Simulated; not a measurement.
Doped nanocrystal family: gap (eV) at several levels, gas phase, relaxed structures. Core potentials for Sb, Sn in the def2 sets, no spin–orbit coupling. HOMO and LUMO are taken over both spins. Levels of anions in sets without diffuse functions are rough. The structures are stationary points that may keep the symmetry of their start.

| species | state | geometry | PBE-D4/def2-SVP | PBE-D4/def2-TZVP | r2SCAN-D4/def2-TZVP | PBE0-D4/def2-SVP | PBE0-D4/def2-TZVP |
| --- | --- | --- | --- | --- | --- | --- | --- |
| Ge14NH24, rod, N on an inner site | doublet | PBE-D4/def2-SVP | 0.85 | 0.85 | 1.40 | 2.63 | 2.62 |
| AlGe19PH32, disc, Al and P 4.0 Å apart at the start | singlet | PBE-D4/def2-SVP | 3.49 | 3.47 | 3.83 | 5.09 | 5.04 |
| Si18NH28⁺, rod, N on a surface site | singlet | PBE-D4/def2-SVP | 3.25 | 3.13 | 3.51 | 4.99 | 4.86 |
| Sn9AsH16⁺, As on a surface site | singlet | r2SCAN-D4/def2-SVP | 3.60 | 3.58 | 3.99 | 5.16 | 5.14 |
| Ge14SbH24⁺, Sb at the centre, charge +1 | singlet | PBE-D4/def2-SVP | 3.57 | 3.53 | 3.90 | 5.19 | 5.15 |
| C9H16B⁻, B on a surface site | singlet | PBE-D4/def2-SVP | 4.85 | 4.38 | 5.19 | 6.96 | 6.34 |
| Si18NH28⁺, N on a surface site | singlet | PBE-D4/def2-SVP | 3.25 | 3.11 | 3.44 | 4.91 | 4.77 |

Cost: 58 timed runs behind this (inputs of 26 to 53 atoms) took 3.8 s to 3.8 min of wall time each (median 12 s), on one NVIDIA H100 GPU, with 2 to 11 threads of AMD EPYC 7R13. The hosts and some GPUs were shared with other jobs. The program was a development build.
